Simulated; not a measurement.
Values are calculated unless marked as measured or tabulated.
All-electron atom: Cf XV in [Hg] 5f3 6p1. Level of theory: Dirac Kohn-Sham, BLYP, spin-unpolarised, spherical densities, finite nucleus; open shells fill j = l - 1/2 first; Fermi nuclear charge, rms radius 5.84 fm (estimated from 0.836 A^(1/3) + 0.57 fm) (a radial shooting solver on a logarithmic mesh with Libxc functionals).

Normalised radial functions P(r) = r R(r) (large component), r in bohr:

```
   r/bohr * 5d3/2 (the largest magnitude, 1.36, reaches the edge; | marks zero)
 0.001208                             *
 0.001598                             *
 0.002131                             *
 0.002842                             *
 0.003761                             *
 0.005016                             *
  0.00669                             *
 0.008852                             *
  0.01181                             |*
  0.01562                             |*
  0.02083                             | *
  0.02779                             |  *
  0.03677                             |     *
  0.04904                             |       *
  0.06541                             |          *
  0.08654                             |          *
   0.1154                             |     *
   0.1527                          *  |
   0.2037                *            |
   0.2717              *              |
   0.3595                          *  |
   0.4794                             |               *
   0.6344                             |                          *
   0.8461                             |                       *
    1.128                             |           *
    1.493                             |   *
    1.991                             |*
    2.656                             *
    3.514                             *
```

5d3/2: eigenvalue -382.01 eV, 2 radial nodes at r = 0.140, 0.377 bohr, <r> = 0.730 bohr, 90 % of the charge inside 1.05 bohr.

Run time: the calculation behind this took 0.18 s of wall time on one thread (processor not recorded).
